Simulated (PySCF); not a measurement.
A homologous series of growing length: n-germane silyl/silyl. Gas-phase values, no solvent. One relaxed conformer stands for each flexible species; it need not be the lowest. Strings in code marks are SMILES.

All values below come from PBE-D3(BJ)/def2-TZVP // r2SCAN-D4/def2-SVP (PySCF 2.14.0). Excitations are Tamm–Dancoff values on a coarser integration grid. The basis has no diffuse functions, so Rydberg states are missing or too high.

```tsv
n	species	brightest of the four lowest singlets (TDA) (eV)
2	`[SiH3][GeH2][GeH2][SiH3]` (Si–Ge–Ge–Si torsion 178°)	6.04
3	`[GeH2]([GeH2][SiH3])[GeH2][SiH3]` (Si–Ge–Ge–Ge torsion 175°, Ge–Ge–Ge–Si torsion 178°)	5.61
4	`[SiH3][GeH2][GeH2][GeH2][GeH2][SiH3]`	5.27
5	`[SiH3][GeH2][GeH2][GeH2][GeH2][GeH2][SiH3]`	4.98
6	`[SiH3][GeH2][GeH2][GeH2][GeH2][GeH2][GeH2][SiH3]`	4.75
7	`[SiH3][GeH2][GeH2][GeH2][GeH2][GeH2][GeH2][GeH2][SiH3]`	4.56
```

### Question
Fit the brightest of the four lowest singlets (TDA) to a + b/n by least squares and give the limit of the infinite chain.

### Answer
a = 4.12 eV and b = 4.06 eV, with a largest residual of 0.14 eV. The limit a is a rough one, since the series doesn't follow 1/n closely: the points lie below the line at both ends and above it in the middle, and at n = 7 the energy still falls faster than the fit.
